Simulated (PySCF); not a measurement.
A series of related molecules.

All values: wB97X-D/def2-SVPD (PySCF) at GFN2-xTB geometries, gas phase, one conformer each. Core orbitals are frozen in the response; Δα² is half the sum of the squared differences of the principal polarisabilities.

Task: Rank by mean static polarisability, highest first.
A. `C=C1[SiH2]OC=C1C`
B. `Cl/C=C1\C=CO[SiH2]1`
C. `[SiH2]1OC=CC(=C)[SiH2]1`
D. `C=C1CC=CO[SiH2]1`
E. `CC/C=C1\C=CO[SiH2]1`
F. `C1(C=CO[SiH2]1)=C`

Result: C (15.55 Å³), E (15.14 Å³), B (13.47 Å³), A (12.92 Å³), D (12.34 Å³), F (11.18 Å³).

Task: Rank by HOMO energy, highest first.
A. `C=C1[SiH2]C=CO[SiH2]1`
B. `C=C1C=CO[SiH2]1`
C. `C=C1C=COC1`
D. `C=C1C=C(SC)O[SiH2]1`
E. `C=C1C=CCO[SiH2]1`
F. `C1O[SiH2]C(=C)C=1C`

Result: D (-7.33 eV), C (-7.69 eV), F (-7.85 eV), B (-8.00 eV), E (-8.52 eV), A (-8.80 eV).

All values together:

```json
{"SMILES": "C=C1C=CO[SiH2]1", "change": "parent", "formula": "C4H6OSi", "μ (D)": "0.70", "HOMO (eV)": "-8.00", "LUMO (eV)": "0.83", "α (Å³)": "11.18", "Δα (Å³)": "5.99", "electrons": "52", "α per electron (Å³)": "0.215"}
{"SMILES": "C=C1C=CO[SiH2][SiH2]1", "change": "SiH2 inserted into a Si-C bond", "formula": "C4H8OSi2", "μ (D)": "0.49", "HOMO (eV)": "-8.05", "LUMO (eV)": "0.60", "α (Å³)": "15.55", "Δα (Å³)": "8.29", "electrons": "68", "α per electron (Å³)": "0.229"}
{"SMILES": "C=C1[SiH2]C=CO[SiH2]1", "change": "SiH2 inserted into a C-C bond", "formula": "C4H8OSi2", "μ (D)": "0.71", "HOMO (eV)": "-8.80", "LUMO (eV)": "0.63", "α (Å³)": "14.51", "Δα (Å³)": "5.54", "electrons": "68", "α per electron (Å³)": "0.213"}
{"SMILES": "CC/C=C1\\C=CO[SiH2]1", "change": "H on C replaced by C2H5", "formula": "C6H10OSi", "μ (D)": "1.34", "HOMO (eV)": "-7.75", "LUMO (eV)": "0.99", "α (Å³)": "15.14", "Δα (Å³)": "8.67", "electrons": "68", "α per electron (Å³)": "0.223"}
{"SMILES": "C=C1[SiH2]OC=C1C", "change": "H on C replaced by CH3", "formula": "C5H8OSi", "μ (D)": "0.88", "HOMO (eV)": "-7.85", "LUMO (eV)": "0.86", "α (Å³)": "12.92", "Δα (Å³)": "6.14", "electrons": "60", "α per electron (Å³)": "0.215"}
{"SMILES": "C=C1C=CO[SiH2]C1", "change": "CH2 inserted into a Si-C bond", "formula": "C5H8OSi", "μ (D)": "0.74", "HOMO (eV)": "-8.01", "LUMO (eV)": "1.09", "α (Å³)": "12.89", "Δα (Å³)": "6.67", "electrons": "60", "α per electron (Å³)": "0.215"}
{"SMILES": "C=C1C=COC1", "change": "Si replaced by C", "formula": "C5H6O", "μ (D)": "0.25", "HOMO (eV)": "-7.69", "LUMO (eV)": "1.18", "α (Å³)": "9.46", "Δα (Å³)": "6.15", "electrons": "44", "α per electron (Å³)": "0.215"}
{"SMILES": "Cl/C=C1\\C=CO[SiH2]1", "change": "H on C replaced by Cl", "formula": "C4H5ClOSi", "μ (D)": "1.31", "HOMO (eV)": "-8.09", "LUMO (eV)": "0.49", "α (Å³)": "13.47", "Δα (Å³)": "8.79", "electrons": "68", "α per electron (Å³)": "0.198"}
{"SMILES": "C=C1C=CCO[SiH2]1", "change": "CH2 inserted into a C-O bond", "formula": "C5H8OSi", "μ (D)": "1.31", "HOMO (eV)": "-8.52", "LUMO (eV)": "0.73", "α (Å³)": "13.04", "Δα (Å³)": "7.27", "electrons": "60", "α per electron (Å³)": "0.217"}
{"SMILES": "C=C1CC=CO[SiH2]1", "change": "CH2 inserted into a C-C bond", "formula": "C5H8OSi", "μ (D)": "1.23", "HOMO (eV)": "-8.44", "LUMO (eV)": "1.37", "α (Å³)": "12.34", "Δα (Å³)": "4.35", "electrons": "60", "α per electron (Å³)": "0.206"}
{"SMILES": "C=C1C=C(SC)O[SiH2]1", "change": "H on C replaced by SCH3", "formula": "C5H8OSSi", "μ (D)": "1.51", "HOMO (eV)": "-7.33", "LUMO (eV)": "0.90", "α (Å³)": "17.08", "Δα (Å³)": "12.37", "electrons": "76", "α per electron (Å³)": "0.225"}
```

Conformers: `[CH2:1]=[C:2]1[CH:3]=[CH:4][O:5][SiH2:6][SiH2:7]1` with C1–C2–C3–C4 175°, C3–C4–O5–Si6 -7°, C4–O5–Si6–Si7 15°, O5–Si6–Si7–C2 -15°; `[CH2:1]=[C:2]1[SiH2:3][CH:4]=[CH:5][O:6][SiH2:7]1` with C1–C2–Si3–C4 168°, C2–Si3–C4–C5 5°, C4–C5–O6–Si7 6°, C5–O6–Si7–C2 -14°; `[CH3:1][CH2:2]/[CH:3]=[C:4]1\[CH:5]=[CH:6][O:7][SiH2:8]1` with C1–C2–C3–C4 -119°; `[CH2:1]=[C:2]1[CH:3]=[CH:4][O:5][SiH2:6][CH2:7]1` with C1–C2–C3–C4 -158°, C3–C4–O5–Si6 3°, C4–O5–Si6–C7 -23°, O5–Si6–C7–C2 40°; `[CH2:1]=[C:2]1[CH:3]=[CH:4][CH2:5][O:6][SiH2:7]1` with C1–C2–C3–C4 -179°, C3–C4–C5–O6 11°, C4–C5–O6–Si7 -29°, C5–O6–Si7–C2 29°; `[CH2:1]=[C:2]1[CH2:3][CH:4]=[CH:5][O:6][SiH2:7]1` with C1–C2–C3–C4 140°, C2–C3–C4–C5 28°, C4–C5–O6–Si7 -9°, C5–O6–Si7–C2 -5°; `[CH2:1]=[C:2]1[CH:3]=[C:4]([S:5][CH3:6])[O:7][SiH2:8]1` with C3–C4–S5–C6 180°.

Task: Give the shifts from the parent, `C=C1C=CO[SiH2]1`.

Result: 
```json
{"SMILES": "C=C1C=CO[SiH2][SiH2]1", "change in μ (D)": "-0.21", "change in HOMO (eV)": "-0.05", "change in LUMO (eV)": "-0.23", "change in mean α (Å³)": "+4.37"}
{"SMILES": "C=C1[SiH2]C=CO[SiH2]1", "change in μ (D)": "+0.01", "change in HOMO (eV)": "-0.80", "change in LUMO (eV)": "-0.20", "change in mean α (Å³)": "+3.33"}
{"SMILES": "CC/C=C1\\C=CO[SiH2]1", "change in μ (D)": "+0.64", "change in HOMO (eV)": "+0.25", "change in LUMO (eV)": "+0.16", "change in mean α (Å³)": "+3.96"}
{"SMILES": "C=C1[SiH2]OC=C1C", "change in μ (D)": "+0.18", "change in HOMO (eV)": "+0.15", "change in LUMO (eV)": "+0.03", "change in mean α (Å³)": "+1.74"}
{"SMILES": "C=C1C=CO[SiH2]C1", "change in μ (D)": "+0.04", "change in HOMO (eV)": "-0.01", "change in LUMO (eV)": "+0.26", "change in mean α (Å³)": "+1.71"}
{"SMILES": "C=C1C=COC1", "change in μ (D)": "-0.45", "change in HOMO (eV)": "+0.31", "change in LUMO (eV)": "+0.35", "change in mean α (Å³)": "-1.72"}
{"SMILES": "Cl/C=C1\\C=CO[SiH2]1", "change in μ (D)": "+0.61", "change in HOMO (eV)": "-0.09", "change in LUMO (eV)": "-0.34", "change in mean α (Å³)": "+2.29"}
{"SMILES": "C=C1C=CCO[SiH2]1", "change in μ (D)": "+0.61", "change in HOMO (eV)": "-0.52", "change in LUMO (eV)": "-0.10", "change in mean α (Å³)": "+1.86"}
{"SMILES": "C=C1CC=CO[SiH2]1", "change in μ (D)": "+0.53", "change in HOMO (eV)": "-0.44", "change in LUMO (eV)": "+0.54", "change in mean α (Å³)": "+1.16"}
{"SMILES": "C=C1C=C(SC)O[SiH2]1", "change in μ (D)": "+0.81", "change in HOMO (eV)": "+0.67", "change in LUMO (eV)": "+0.07", "change in mean α (Å³)": "+5.90"}
```

Task: How closely does the mean polarisability follow the number of electrons in this set?

Result: The correlation coefficient is 0.96; α per electron runs from 0.198 to 0.229 Å³.

Timing: 11 timed runs behind this (TDDFT wB97X-D/def2-SVPD; inputs of 12 to 18 atoms) took 12 to 73 s of wall time each (median 38 s), on one thread of various AMD EPYC and Arm Neoverse processors. The hosts were shared, so the times are rough.
